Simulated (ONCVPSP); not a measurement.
**Building the ONCV potential for cobalt (PBE, non-relativistic).**

ONCVPSP 4.0.1 was run on this input:

```
# ATOM AND REFERENCE CONFIGURATION
# atsym  z   nc   nv     iexc    psfile
  Co 27.00    4    4        4      upf
#
#   n    l    f
    1    0    2.00
    2    0    2.00
    2    1    6.00
    3    0    2.00
    3    1    6.00
    3    2    7.00
    4    0    1.75
    4    1    0.25
#
# PSEUDOPOTENTIAL AND OPTIMIZATION
# lmax
    3
#
#   l,   rc,      ep,       ncon, nbas, qcut
    0    2.35    0.00    4    7    3.40
    1    1.50    0.00    3    6   11.20
    2    1.70    0.00    4    9    7.90
    3    2.40    0.10    4    9    5.30
#
# LOCAL POTENTIAL
# lloc, lpopt,  rc(5),   dvloc0
    4    5    1.35    3.00
#
# VANDERBILT-KLEINMAN-BYLANDER PROJECTORs
# l, nproj, debl
    0    1    2.70
    1    2    0.60
    2    2    3.20
    3    2    1.10
#
# MODEL CORE CHARGE
# icmod, fcfact, rcfact
    3    2.00    1.10
#
# LOG DERIVATIVE ANALYSIS
# epsh1, epsh2, depsh
   -4.00    5.00    0.02
#
# OUTPUT GRID
# rlmax, drl
    6.00    0.01
#
# TEST CONFIGURATIONS
# ncnf
    4
# nvcnf
#   n    l    f
    4
    3    1    6.00
    3    2    7.00
    4    0    2.00
    4    1    0.00
#
    4
    3    1    6.00
    3    2    7.00
    4    0    1.00
    4    1    0.00
#
    4
    3    1    6.00
    3    2    7.00
    4    0    0.00
    4    1    0.00
#
    4
    3    1    6.00
    3    2    8.00
    4    0    1.00
    4    1    0.00
#
```

Command:

```bash
oncvpspnr.x < Co.dat > Co.out
```

Output (shortened: citation, most of the input echo, consistency checks and plot data are left out):

```
ONCVPSP  (Optimized Norm-Conservinng Vanderbilt PSeudopotential)
scalar-relativistic version 4.0.1

#   n    l    f        energy (Ha)
    1    0    2.00    -2.7622323E+02
    2    0    2.00    -3.2464445E+01
    2    1    6.00    -2.8187527E+01
    3    0    2.00    -3.6889142E+00
    3    1    6.00    -2.4104096E+00
    3    2    7.00    -3.3021557E-01
    4    0    1.75    -2.0847449E-01
    4    1    0.25    -5.6684079E-02

Reference configufation results
  iterations    34
  all-electron total energy (Ha)   -1.38235591D+03

Begin loop to  construct optimized pseudo wave functions
and semi-local pseudopoentials for all angular momenta

Calculating optimized projector #   1

 for l=   0

    Fraction of norm inside rc  0.355360
    Optimizing pswf for qcut=   3.39 a_B^-1,  ecut=   5.75 Ha
    Residual kinetic energy error=  1.75D-04 Ha

    Energy error per electron        Cutoff
         Ha          eV             Ha
         0.01000     0.27211        2.82
         0.00100     0.02721        4.59
         0.00010     0.00272        7.42
         0.00001     0.00027       19.26

Calculating optimized projector #   1

 for l=   1

    Fraction of norm inside rc  0.960090
    Optimizing pswf for qcut=  11.21 a_B^-1,  ecut=  62.83 Ha
    Residual kinetic energy error=  1.51D-08 Ha

    Energy error per electron        Cutoff
         Ha          eV             Ha
         0.01000     0.27211       26.73
         0.00100     0.02721       33.66
         0.00010     0.00272       39.52
         0.00001     0.00027       44.30

Calculating optimized projector #   2

 for l=   1

    Fraction of norm inside rc  0.020242
    Optimizing pswf for qcut=  11.21 a_B^-1,  ecut=  62.83 Ha
    Residual kinetic energy error=  1.09D-10 Ha

    Energy error per electron        Cutoff
         Ha          eV             Ha
         0.01000     0.27211       15.66
         0.00100     0.02721       24.66
         0.00010     0.00272       32.56
         0.00001     0.00027       39.44

   Wellstate for l =  2  n =  5
     eigenvalue =   2.8698
     asymptotic potential =   3.3698
     half-point radius =  2.9515

Calculating optimized projector #   1

 for l=   2

    Fraction of norm inside rc  0.868523
    Optimizing pswf for qcut=   7.90 a_B^-1,  ecut=  31.20 Ha
    Residual kinetic energy error=  2.66D-04 Ha

    Energy error per electron        Cutoff
         Ha          eV             Ha
         0.01000     0.27211       24.91
         0.00100     0.02721       28.86
         0.00010     0.00272       54.23
         0.00001     0.00027      109.41

Calculating optimized projector #   2

 for l=   2

    Fraction of norm inside rc  0.222658
    Optimizing pswf for qcut=   7.90 a_B^-1,  ecut=  31.20 Ha
    Residual kinetic energy error=  3.34D-03 Ha

    Energy error per electron        Cutoff
         Ha          eV             Ha
         0.01000     0.27211       28.44
         0.00100     0.02721       49.42
         0.00010     0.00272      129.38
         0.00001     0.00027      150.06

   Wellstate for l =  3  n =  4
     eigenvalue =   0.1000
     asymptotic potential =   0.6000
     half-point radius = 23.2762

   Wellstate for l =  3  n =  5
     eigenvalue =   1.2000
     asymptotic potential =   1.7000
     half-point radius =  5.5434

Calculating optimized projector #   1

 for l=   3

    Fraction of norm inside rc  0.000143
    Optimizing pswf for qcut=   5.30 a_B^-1,  ecut=  14.06 Ha
    Residual kinetic energy error=  1.07D-09 Ha

    Energy error per electron        Cutoff
         Ha          eV             Ha
         0.01000     0.27211        0.20
         0.00100     0.02721        0.39
         0.00010     0.00272        0.88
         0.00001     0.00027        2.13

Calculating optimized projector #   2

 for l=   3

    Fraction of norm inside rc  0.168505
    Optimizing pswf for qcut=   5.30 a_B^-1,  ecut=  14.06 Ha
    Residual kinetic energy error=  2.30D-05 Ha

    Energy error per electron        Cutoff
         Ha          eV             Ha
         0.01000     0.27211        4.99
         0.00100     0.02721        9.03
         0.00010     0.00272       12.31
         0.00001     0.00027       15.98

Construct Vanderbilt / Kleinmman-Bylander projectors

B matrix Hermiticity error, ll=   1
   1   2    1.6151E-10

  Orthonormal projector coefficients -5.9864E+00 -1.6267E+00

B matrix Hermiticity error, ll=   2
   1   2   -2.4845E-08

  Orthonormal projector coefficients -8.5177E+00 -3.0686E+00

B matrix Hermiticity error, ll=   3
   1   2    2.7213E-12

  Orthonormal projector coefficients -1.1232E+00 -1.8750E-01

Model core correction analysis
  based on d2Exc/dn_idn_j

d2excae - all-electron derivatives

   -3.821897D-02   -2.862251D-02   -2.308920D-03   -7.896734D-04
   -2.862276D-02   -2.635146D-02   -6.655508D-03   -2.659155D-03
   -2.308525D-03   -6.653961D-03   -3.219659D-02   -2.465536D-02
   -7.896002D-04   -2.657869D-03   -2.464300D-02   -3.134442D-02

d2excps - pseudofunction derivatives with no core correction

   -4.723040D-02   -3.017807D-02   -1.791096D-03   -1.058326D-03
   -3.017836D-02   -3.010709D-02   -6.764377D-03   -2.572279D-03
   -1.790680D-03   -6.762761D-03   -3.227077D-02   -2.465486D-02
   -1.058297D-03   -2.570981D-03   -2.464266D-02   -3.136801D-02

rms 2nd derivative error    2.510922E-03

rmatch, rhocmatch    0.4418   29.7934

Teter function model core charge with specified parameters

d2excps - pseudofunction derivatives with core correction

   -4.578056D-02   -3.010665D-02   -1.789129D-03   -1.011888D-03
   -3.010703D-02   -3.003484D-02   -6.763907D-03   -2.571699D-03
   -1.788714D-03   -6.762290D-03   -3.227077D-02   -2.465480D-02
   -1.011850D-03   -2.570400D-03   -2.464261D-02   -3.136648D-02

rms 2nd derivative error    2.177075E-03

Pseudoatom total energy -101.581769

Diagnostic tests using Vanderbilt-Kleinman-Bylander pseudopotentials
  1 or more projectors used as specified by nproj input data

   l    rcore       rmatch      e in        delta e   norm test  slope test

   0   2.3585134   2.4301230  -0.2084745   0.0000000   1.0000000   1.0000002

   1   1.5058780   1.5515998  -2.4104096  -0.0000009   0.9999990   0.9999988
   1   1.5058780   1.5515998  -0.0566841   0.0000001   1.0000015   1.0000001

   2   1.7074476   1.7592895  -0.3302156  -0.0000000   1.0000000   1.0000000
   2   1.7074476   1.7592895   2.8697844  -0.0000002   1.0000001   1.0000001

   3   2.4012219   2.4741282   0.1000000  -0.0000000   1.0000000   1.0000000
   3   2.4012219   2.4741282   1.2000000   0.0000000   1.0000000   1.0000000

 Testing for bound ghosts
   n   l    E NL Schr. Eq   E Basis Diag.   E Cutoff

   1   0       -0.208474       -0.204709     22.46

   2   1       -2.410410       -2.410404     68.99
   3   1       -0.056684        0.105960     68.99

   3   2       -0.330216       -0.329582    152.21

 Testing for highly-localized positive-energy ghosts
       l    <radius>/rc     E Basis Diag.   E Cutoff

       0        0.553920        0.544871     22.46  WARNING - GHOST(+)

Test configuration 0

   n   l     f        eae           eps        diff
   1   0  2.0000 -276.22323463
   2   0  2.0000  -32.46444450
   2   1  6.0000  -28.18752720
   3   0  2.0000   -3.68891425
   3   1  6.0000   -2.41040958   -2.41041046   -8.76D-07
   3   2  7.0000   -0.33021557   -0.33021559   -2.09D-08
   4   0  1.7500   -0.20847449   -0.20847449    0.00D+00
   4   1  0.2500   -0.05668408   -0.05668401    6.46D-08

    Total energies and differences
      AE_ref= -1.38235591D+03  AE_tst= -1.38235591D+03  dif=  0.00D+00
      PS_ref= -1.01581769D+02  PS_tst= -1.01581769D+02  dif= -4.33D-10
      PSP excitation error=  4.33D-10

Test configuration 1

   n   l     f        eae           eps        diff
   1   0  2.0000 -276.20526929
   2   0  2.0000  -32.44736783
   2   1  6.0000  -28.17039218
   3   0  2.0000   -3.67099451
   3   1  6.0000   -2.39245074   -2.39333632   -8.86D-04
   3   2  7.0000   -0.31273191   -0.31296787   -2.36D-04
   4   0  2.0000   -0.19716906   -0.19716269    6.37D-06

    Total energies and differences
      AE_ref= -1.38235591D+03  AE_tst= -1.38239351D+03  dif= -3.76D-02
      PS_ref= -1.01581769D+02  PS_tst= -1.01619361D+02  dif= -3.76D-02
      PSP excitation error= -5.25D-06

Test configuration 2

   n   l     f        eae           eps        diff
   1   0  2.0000 -276.52903046
   2   0  2.0000  -32.76435840
   2   1  6.0000  -28.48796725
   3   0  2.0000   -3.99286044
   3   1  6.0000   -2.71469480   -2.71228896    2.41D-03
   3   2  7.0000   -0.63212794   -0.63167320    4.55D-04
   4   0  1.0000   -0.46177567   -0.46164556    1.30D-04

    Total energies and differences
      AE_ref= -1.38235591D+03  AE_tst= -1.38206714D+03  dif=  2.89D-01
      PS_ref= -1.01581769D+02  PS_tst= -1.01293087D+02  dif=  2.89D-01
      PSP excitation error=  8.51D-05

Test configuration 3

psatom: WARNING lschvkbb convergence error n,l,iter=   3   1   4
ea(ii),et,emin,emax -6.114071E-02 -6.725478E-02 -6.725478E-02 -6.725478E-02
run_config: WARNING for fully non-local PS atom, stg. 1
 WARNING no output for configuration 4

Test configuration 4

   n   l     f        eae           eps        diff
   1   0  2.0000 -276.02482715
   2   0  2.0000  -32.24539105
   2   1  6.0000  -27.97057983
   3   0  2.0000   -3.48899117
   3   1  6.0000   -2.21503946   -2.21085822    4.18D-03
   3   2  8.0000   -0.16063898   -0.16230672   -1.67D-03
   4   0  1.0000   -0.15573282   -0.15555327    1.80D-04

    Total energies and differences
      AE_ref= -1.38235591D+03  AE_tst= -1.38245014D+03  dif= -9.42D-02
      PS_ref= -1.01581769D+02  PS_tst= -1.01677563D+02  dif= -9.58D-02
      PSP excitation error=  1.57D-03
```

oncvpspnr.x prints “scalar-relativistic version” in its banner although the run is non-relativistic.

The run took about 4.6 s on one core of a shared server CPU.
